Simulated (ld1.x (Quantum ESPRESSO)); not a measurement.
# PBEsol TM dataset for nitrogen, non-relativistic all-electron reference.

ld1.x (Quantum ESPRESSO) 7.5 input, shortened:

```
&input
   title='N', zed=7., rel=0, dft='PBESOL', iswitch=3,
   config='[He] 2s2 2p2 3d-2'
 /
 &inputp
   pseudotype=2, tm=.true., lloc=1,
   nlcc=.true., new_core_ps=.true., rcore=0.65
 /
3
2S  1  0   2.00   0.00  0.85  0.85  0.0
3D  3  2  -2.00   0.05  2.35  2.35  0.0
2P  2  1   2.00   0.00  2.40  2.40  0.0
 &test
   configts(1)='2s2 2p2'
 /
```

What the tests gave:

- Cutoffs needed: 55 Ry and 140 Ry (the cutoffs (Ry, on a coarse ladder) from which the occupation-weighted sum of valence levels, in a spherical-Bessel basis at the reference potential, stays within 10 and 1 mRy of its value at 400 Ry)
- Ghost test: no extra level below or beside the all-electron valence levels (s, d, p, f tested) (spherical-Bessel basis up to 400 Ry, 20 bohr box)
- Largest excitation error: +3337 meV (all-electron minus pseudo) for 2s1 2p0, out of 7 test configurations

Generation and tests took about 0.73 s on one core of a shared server CPU.
